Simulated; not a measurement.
The numbers below are computed, except where a source is named.
Species: O+. Configuration: [He] 2p3 3p2 (not the ground configuration).

Level of theory: scalar-relativistic Kohn-Sham, BLYP, spin-polarised, spherical densities, finite nucleus; open shells are filled with parallel spins first; Fermi nuclear charge, rms radius 2.6991 fm (a radial shooting solver on a logarithmic mesh with Libxc functionals).

Energy parts (eV):
| part | energy |
|---|---|
| total | -1947.602 |
| kinetic | 1948.177 |
| electron-nucleus | -4413.289 |
| Hartree | 718.320 |
| exchange-correlation | -200.810 |

Orbitals (lengths in bohr, moments of r in powers of bohr):
orbital  occ.  eigenvalue (eV)    <r^2>     <r>
1s up       1        -564.0495  0.05380  0.1995
1s down     1        -561.1712  0.05316  0.1985
2p up       3         -47.2877    1.080  0.9346
3p up       2          -9.2182    12.64   3.314

The highest occupied level is 3p up at -9.218 eV. The spin density at the nucleus is -1.115 e/bohr^3 (1s -1.115). The density falls to 0.001 e/bohr^3 at r = 4.69 bohr. The electron density at the nucleus is 307.1 e/bohr^3 (large components only).

Time and hardware: the calculation behind this took 0.22 s (wall time) on one thread (processor not recorded).
